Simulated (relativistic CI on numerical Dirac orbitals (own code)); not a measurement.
Electric-dipole transitions in At⁶⁴⁺

Calculated at this level of theory: Dirac-Coulomb-Breit CI, KLI orbitals optimised for each configuration, model QED (radiative potential, 1s self-energy scaled to tabulated hydrogen-like ionisation energies), unscaled Slater integrals (own radial code, finite nucleus).

Configurations in the expansion (outside the closed core [Ne]): 3s²3p⁶3d³, 3s²3p⁵3d⁴, 3s3p⁶3d⁴, 3s²3p⁶3d²4s, 3s²3p⁶3d²4p, 3s²3p⁶3d²4d, 3s²3p⁵3d³4s, 3s²3p⁶3d²4f, 3s²3p⁵3d³4p, 3s3p⁶3d³4s, 3s²3p⁶3d4s4p, 3p⁶3d⁵, 3p⁵3d⁶, 3p⁵3d⁵4s, 3s²3p⁶3d4s², 3s²3p⁶4s²4p, 3s²3p⁶4s²4d, 3p⁶3d⁴4s, 3p⁵3d⁴4s². Double excitations out of closed p, d and f shells are left out; levels of such configurations are missing from the list, as are those of other unlisted configurations, and high levels can miss mixing partners. These lack a partner that the ground configuration has and come out too high: 3s²3p⁵3d³4p.

```tsv
λ vac (Å)	Lower	Upper	A (s⁻¹)	E lower (Ry)	E upper (Ry)
11.535	3s²3p⁶3d³ ²G7/2 [5]	3s²3p⁵3d⁴ ²D°5/2 [145]	8.79e+12	10.562	89.564
11.610	3s²3p⁶3d³ ²H9/2 [4]	3s²3p⁵3d⁴ ²F°7/2 [144]	1.37e+13	10.479	88.965
11.675	3s²3p⁶3d³ ⁴F7/2 [8]	3s²3p⁵3d⁴ ²F°5/2 [161]	9.48e+12	20.076	98.127
11.707	3s²3p⁶3d³ ²H11/2 [12]	3s²3p⁵3d⁴ ²G°9/2 [166]	1.18e+13	21.295	99.137
11.784	3s²3p⁶3d³ ²F7/2 [14]	3s²3p⁵3d⁴ ²F°7/2 [168]	9.97e+12	22.189	99.523
11.811	3s²3p⁶3d³ ²D3/2 [1]	3s²3p⁵3d⁴ ⁴D°1/2 [137]	1.84e+13	0.000	77.157
11.825	3s²3p⁶3d³ ²H11/2 [12]	3s²3p⁵3d⁴ ²H°11/2 [162]	1.28e+13	21.295	98.356
11.890	3s²3p⁶3d³ ²D5/2 [7]	3s²3p⁵3d⁴ ²D°5/2 [145]	9.49e+12	12.925	89.564
11.905	3s²3p⁶3d³ ²G9/2 [18]	3s²3p⁵3d⁴ ²H°11/2 [194]	9.25e+12	30.955	107.502
12.091	3s²3p⁶3d³ ²H9/2 [4]	3s²3p⁵3d⁴ ²H°9/2 [140]	7.12e+12	10.479	85.845
22.529	3s²3p⁶3d³ ⁴F5/2 [2]	3s²3p⁵3d⁴ ⁴F°5/2 [73]	1.83e+12	9.660	50.109
22.529	3s²3p⁶3d³ ²H11/2 [12]	3s²3p⁵3d⁴ ²G°9/2 [121]	2.68e+12	21.295	61.743
22.628	3s²3p⁶3d³ ²D3/2 [1]	3s²3p⁵3d⁴ ²D°3/2 [35]	2.84e+12	0.000	40.271
22.807	3s²3p⁶3d³ ²H9/2 [4]	3s²3p⁵3d⁴ ²H°9/2 [76]	2.53e+12	10.479	50.434
22.809	3s²3p⁶3d³ ²G7/2 [5]	3s²3p⁵3d⁴ ²F°5/2 [77]	2.07e+12	10.562	50.514
22.863	3s²3p⁶3d³ ²D5/2 [7]	3s²3p⁵3d⁴ ²D°5/2 [83]	2.50e+12	12.925	52.783
22.901	3s²3p⁶3d³ ²G7/2 [5]	3s²3p⁵3d⁴ ²G°7/2 [75]	2.25e+12	10.562	50.354
23.015	3s²3p⁶3d³ ²D3/2 [1]	3s²3p⁵3d⁴ ²F°5/2 [34]	2.43e+12	0.000	39.594
23.189	3s²3p⁶3d³ ⁴F9/2 [9]	3s²3p⁵3d⁴ ²H°9/2 [109]	2.01e+12	20.492	59.790
23.376	3s²3p⁶3d³ ²H11/2 [12]	3s²3p⁵3d⁴ ²H°11/2 [113]	1.95e+12	21.295	60.279
```

Terms are leading LS components. Brackets give the number of a level in order of energy, since labels repeat. The list gives strong lines, with weight on those to low levels, without lines whose two gauges differ by over a factor of 2.5, among the lowest 200 of 2277 levels, so that lines to higher ones, which can be the strongest, are missing. Levels whose partners in the same complex of configurations lie outside the list can be far off, and so can their lines. Rates are taken at the computed energies, electric ones in the length gauge.

At this charge energies of transitions that change n are usually good to better than 1 %, and those within a shell (Δn = 0) to a few per cent.

LS names give the leading component of a level, which can be under half, so a name can repeat, a term be missing and a line seem to break the LS rules.

The run behind this took 1.8 s of wall time on one thread of Intel Xeon Platinum 8375C (Ice Lake). The host was shared, so the time is rough.
